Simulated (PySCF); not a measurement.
Choosing a molecule for a target property.

Each SMILES stands for a single optimised conformer of the isolated species, non-relativistic unless stated; the electronic structure was computed with PySCF and density fitting.

The conformers computed, where there is a choice (atom-mapped SMILES and torsion angles):
- `[CH2:1]=[CH:2][S:3][Si@@H:4]([SH:5])[NH:6][SiH3:7]`: C1–C2–S3–Si4 176°, C2–S3–Si4–S5 -69°, S3–Si4–N6–Si7 51°, H–S5–Si4–S3 -37°
- `[CH3:1][C@@H:2]([F:3])[Si@@H:4]([CH:5]=[O:6])[CH2:7][F:8]`: C1–C2–Si4–C5 -61°, C2–Si4–C5–O6 113°, C2–Si4–C7–F8 51°
- `[CH3:1][CH2:2][CH2:3][CH2:4][SiH2:5][OH:6]`: C1–C2–C3–C4 180°, C2–C3–C4–Si5 178°, C3–C4–Si5–O6 61°, H–O6–Si5–C4 -52°
- `[F:1][CH2:2][O:3][C@@H:4]1[SiH2:5][CH2:6][C@H:7]1[F:8]`: F1–C2–O3–C4 -83°, C2–O3–C4–Si5 169°

(1) Wanted: HOMO energy above -8.3 eV (CAM-B3LYP/def2-SVPD) and lowest triplet excitation (Tamm–Dancoff) below 6.7 eV (TDA CAM-B3LYP/def2-SVPD), at GFN2-xTB geometries. Which candidate meets both?
A. `C[C@H]([Si@@H](C=O)CF)F`
B. `CCCC[SiH2]O`
C. `O(CF)[C@H]1[C@@H](C[SiH2]1)F`
D. `C=CS[Si@@H](S)N[SiH3]`

(2) Wanted: lowest singlet excitation between 4 eV and 7.16 eV (TDDFT CAM-B3LYP/def2-SVPD) and electronic spatial extent ⟨r²⟩ about the centre of nuclear charge below 1600 bohr² (CAM-B3LYP/def2-SVPD), at GFN2-xTB geometries. Which candidate meets both?
A. `CCCC[SiH2]O`
B. `O(CF)[C@H]1[C@@H](C[SiH2]1)F`
C. `C=CS[Si@@H](S)N[SiH3]`
D. `C[C@H]([Si@@H](C=O)CF)F`

(3) Wanted: dipole moment above 1.6 D (CAM-B3LYP/def2-SVPD) and HOMO–LUMO gap above 10.35 eV (CAM-B3LYP/def2-SVPD), at GFN2-xTB geometries. Which candidate meets both?
A. `C=CS[Si@@H](S)N[SiH3]`
B. `C[C@H]([Si@@H](C=O)CF)F`
C. `CCCC[SiH2]O`
D. `O(CF)[C@H]1[C@@H](C[SiH2]1)F`

Results:

(1) D. Computed values:
| species | HOMO energy | lowest triplet excitation (Tamm–Dancoff) |
| --- | --- | --- |
| O(CF)[C@H]1[C@@H](C[SiH2]1)F | -9.68 eV | 6.49 eV |
| CCCC[SiH2]O | -9.37 eV | 6.84 eV |
| C[C@H]([Si@@H](C=O)CF)F | -8.72 eV | 2.50 eV |
| C=CS[Si@@H](S)N[SiH3] | -7.90 eV | 3.98 eV |

(2) A. Computed values:
| species | lowest singlet excitation | electronic spatial extent ⟨r²⟩ about the centre of nuclear charge |
| --- | --- | --- |
| C[C@H]([Si@@H](C=O)CF)F | 3.19 eV | 1303 bohr² |
| C=CS[Si@@H](S)N[SiH3] | 5.60 eV | 1880 bohr² |
| CCCC[SiH2]O | 7.10 eV | 1259 bohr² |
| O(CF)[C@H]1[C@@H](C[SiH2]1)F | 7.21 eV | 1233 bohr² |

(3) D. Computed values:
```
                     species  dipole moment  HOMO–LUMO gap
     C[C@H]([Si@@H](C=O)CF)F         0.70 D        7.99 eV
       C=CS[Si@@H](S)N[SiH3]         1.26 D        8.48 eV
                 CCCC[SiH2]O         1.84 D       10.28 eV
O(CF)[C@H]1[C@@H](C[SiH2]1)F         2.33 D       10.42 eV
```

Time and hardware: 4 timed runs behind this (TDDFT CAM-B3LYP/def2-SVPD; inputs of 16 to 18 atoms) took 93 s to 2.2 min of wall time each, on one thread of Arm Neoverse N1. The hosts were shared with other jobs, which can slow a run.
